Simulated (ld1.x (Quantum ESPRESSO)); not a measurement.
**Transferability test, TM potential for nobelium**

```
Element                 : nobelium (No)
Generator               : ld1.x (Quantum ESPRESSO) 7.5
Type                    : norm-conserving Troullier–Martins (Kleinman–Bylander form)
Functional              : PBE
Relativity              : scalar-relativistic
Frozen core             : [Xe] 4f14 5d10 6s2
Valence charge          : 22
Reference configuration : 5f14 6p6 6d0.5 7s1.5 7p0
Partial waves           : 7s (bound): rc 2.55 bohr; 6p (bound): rc 2.60 bohr; 6d (bound): rc 4.20 bohr; 5f (bound): rc 1.25 bohr
Local potential         : all-electron potential smoothed inside 3.00 bohr (lloc = -1)
Core correction         : Bessel-smoothed model core inside 0.65 bohr
```

Energies are relative to the spin-unpolarised reference configuration 5f14 6p6 6d0.5 7s1.5 7p0; without spin polarisation the order of configurations can differ from experiment. Not all tests gave a result: 1 of 7 tests not solved or not reliable. Left out of the table: 5f13 6p6 6d0 7s2 7p0 (solver errors, printed error +287 meV).

| valence configuration | charge | ΔE all-electron (eV) | error AE − PS (meV) |
| --- | --- | --- | --- |
| 5f14 6p6 6d0 7s0 7p0 | +2 | 17.893 | -19 |
| 5f14 6p6 6d0 7s1.5 7p0 | +0.5 | 0.801 | +3.1 |
| 5f14 6p6 6d1 7s0 7p0 | +1 | 8.795 | -17 |
| 5f14 6p6 6d0 7s1 7p1 | 0 | 1.605 | -22 |

**Question.** What are ΔE and the potential's error for 5f14 6p6 6d0 7s1 7p0?

**Answer.** ΔE = 4.952 eV all-electron; the error (AE − PS) is +4.3 meV.

**Question.** What are ΔE and the potential's error for 5f14 6p6 6d0 7s2 7p0?

**Answer.** ΔE = -1.932 eV all-electron; the error (AE − PS) is +2.7 meV.

Levels in the configuration 5f14 6p6 6d0 7s1 7p0:

```json
{"level": "5f", "all-electron (eV)": "-12.803", "pseudo (eV)": "-12.693"}
{"level": "6p", "all-electron (eV)": "-32.645", "pseudo (eV)": "-32.571"}
{"level": "7s", "all-electron (eV)": "-9.793", "pseudo (eV)": "-9.784"}
```

Run time: the calculation behind this took 2.3 s of wall time on one thread (processor not recorded).
